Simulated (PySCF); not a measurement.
C₇H₅BF₂O.
SMILES: `O=Cc1ccc(B(F)F)cc1`

Method used: PySCF, TDDFT wB97X-D/def2-SVPD, vertical, gas phase, core orbitals frozen in the response. Geometry: PBE0-D3(BJ)/def2-SVP, one conformer, isolated molecule. Torsions of this conformer, `[O:1]=[CH:2][c:3]1[cH:4][cH:5][c:6]([B:7]([F:8])[F:9])[cH:10][cH:11]1`: O1–C2–C3–C4 0°, C5–C6–B7–F8 0°.

Broadening: Gaussians 0.5 eV wide at half height, area fixed by f = 4.319×10⁻⁹ ∫ε dν̃. The cross-section is σ = 3.8235×10⁻²¹ ε cm², given in Mb (10⁻¹⁸ cm²). The width is an assumption, not a result. The curve ends short of the highest state used, and states not computed would add to its high-energy end.

```csv
λ (nm),σ (Mb)
205.6,0.10
214.6,2.49
223.6,24.00
232.6,67.25
241.6,71.03
250.6,37.11
259.6,15.43
268.6,8.12
277.6,4.14
286.6,1.56
295.6,0.43
304.7,0.10
313.7,0.04
322.7,0.03
331.7,0.04
340.7,0.03
349.7,0.02
358.7,0.01
367.7,0.01
376.7,0.00
385.7,0.00
394.7,0.00
403.7,0.00
412.7,0.00
```

(1) Locate the maxima and give the states behind the curve.

(2) Does any computed singlet lie in the visible range?

(3) On this curve, what absorbance would a 10⁻⁵ mol/L sample give at 280 nm over a 1 cm path?

(4) Coming from long wavelengths, where does ε first pass 100 L mol⁻¹ cm⁻¹?

Answers

(1) 329 nm (3.77 eV), ε about 9.3, made up of S1 (99%); 238 nm (5.22 eV), ε about 20000, made up of S3 (100%) (ε in L mol⁻¹ cm⁻¹; maxima over ε = 5, shares over 10%). The states used: S1 3.75 eV (f 0.0002); S2 4.70 eV (f 0.036); S3 5.22 eV (f 0.372); S4 6.51 eV (f 0.0027); S5 6.55 eV (f 0.0006); S6 6.63 eV (f 0.0002).

(2) No computed singlet lies in the visible range (380 to 750 nm); the lowest, at 330 nm, stands 0.49 eV above its violet end (3.26 eV).

(3) 280 nm is 4.428 eV, where ε is about 860 L mol⁻¹ cm⁻¹, so A = ε c l ≈ 0.0086 (Beer–Lambert, with the gas-phase spectrum and the assumed width).

(4) At about 296 nm (4.18 eV), 0.43 eV above S1.

Run time: the TDDFT wB97X-D/def2-SVPD run behind this (16 atoms in its input) took 1.9 min (wall time) on one thread (processor not recorded).
